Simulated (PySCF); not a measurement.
Values are calculated unless marked as measured or tabulated.
Ga2H4NO4

Ga2H4NO4 is a small molecule (built as: end group NH), neutral, doublet. The structure, one conformer, was relaxed in the gas phase by PBE0-D3(BJ)/def2-SVP. No frequency run checks that it is a minimum.

SMILES: [NH][Ga]([OH])[O][Ga]([OH])[OH]

```tsv
atom	x (Å)	y (Å)	z (Å)
O1	-1.512	-2.652	0.378
Ga2	-0.408	-1.266	0.327
O3	1.270	-1.461	0.900
O4	-0.840	0.343	-0.263
Ga5	0.349	1.696	-0.302
O6	-0.293	3.231	-0.911
N7	2.130	1.505	0.247
H8	-2.395	-2.447	0.051
H9	1.491	-2.344	1.216
H10	-1.223	3.170	-1.153
H11	2.220	0.525	0.575
```

EPR values by unrestricted B3LYP, IGLO-III on N O, def2-TZVP-core on Ga, pcH-1 on H (-core: s and p functions uncontracted, three tight s functions added).

Task: Predict g and the largest hyperfine couplings. Where does the spin sit?

Result: g = 1.9955, 2.0024, 2.0104. The spin sits on N7 (103 %, bonded to 1 Ga + 1 H) by Mulliken populations.
```
atom  isotope  isotropic (MHz)  dipolar, principal values (MHz)
 Ga5     69Ga           -187.9                -12.0, -8.2, 20.2
 H11       1H            -57.1                -50.0, -8.3, 58.3
  N7      14N             23.7               -41.7, -39.4, 81.0
  O6      17O              1.4                   -5.0, 1.9, 3.1
  O4      17O              1.4                   -4.2, 1.2, 3.0
 H10       1H             -1.9                  -1.9, -1.3, 3.2
```

Task: How do the isotropic couplings move with BHandHLYP?

Result: Ga5 -187.9 to -201.5 MHz, H11 -57.1 to -64.8 MHz, N7 23.7 to 31.9 MHz, O6 1.4 to 1.7 MHz.

Hyperfine couplings lack scalar relativity, which matters from Cu on.

Of two timed runs behind this (inputs of 11 atoms), the shorter needed 8.3 min of wall time and the longer 9 min, on one thread of Arm Neoverse V2. The hosts were shared with other jobs, which can slow a run.
